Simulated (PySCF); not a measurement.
Ac²⁺: excitation energy

Ac²⁺ [Rn] 7s1 (2S) → Ac²⁺ [Rn] 7p1 (2P), as a difference of total energies. Calculation: PySCF 2.14, in cc-pVDZ-X2C (9s8p6d4f1g, 100 functions); the spin-free X2C one-electron Hamiltonian (Gaussian nucleus). The calculations carry no spin-orbit coupling.

```tsv
method	excitation energy (eV)
UHF	4.188
B3LYP	4.358
CAM-B3LYP	4.482
B97-3	4.191
```

The basis was made for the ground configuration and has no added diffuse functions, so the excitation energy can come out too high.
